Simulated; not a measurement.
A structure relaxed at PBE-D4/def2-SVP, charge -2, singlet:

```xyz
19

C    -1.842   -0.161    2.181
C    -2.152   -1.426    1.260
C     2.450    1.299   -0.750
C     2.796   -0.244   -0.545
Mg   -0.025    0.011   -0.042
O    -1.407    1.880   -0.612
O    -0.173   -1.208   -2.097
O    -0.889    0.615    1.724
O    -2.493    0.022    3.213
O    -3.047   -2.218    1.568
O    -1.386   -1.495    0.204
O     1.191    1.578   -0.538
O     3.329    2.097   -1.085
O     3.952   -0.642   -0.711
O     1.766   -0.987   -0.221
H    -0.485    2.228   -0.733
H    -1.460    1.788    0.375
H     0.695   -1.462   -1.687
H    -0.820   -1.673   -1.505
```

(1) Give its formula and point group.

(2) Summarise the bond lengths by kind (pairs closer than 1.2 times the sum of covalent radii, bridged metal pairs left out).

Answers

(1) C4H4MgO10²⁻. Point group C2 (tolerance 0.1 Å).

(2) 8 × C–O 1.23 to 1.31 Å; 6 × Mg–O 2.04 to 2.39 Å; 2 × C–C 1.59 Å; 4 × H–O 0.99 Å.

A multiply charged anion in the gas phase is held together partly by the finite basis. The highest occupied level of the charge -2 singlet lies above zero (up to 2.07 eV). The electron is either unbound and held by the finite basis, or the level is raised by self-interaction error.

The PBE-D4/def2-SVP relaxation behind this (19 atoms in its input) took 89 s on 4 threads of Arm Neoverse V1. Launch command: `dft run in.yaml --threads 4 --pin off --events-out ev --progress --plain --max-ram 9574MiB`. The host was shared, so the time is rough. The program was a development build.
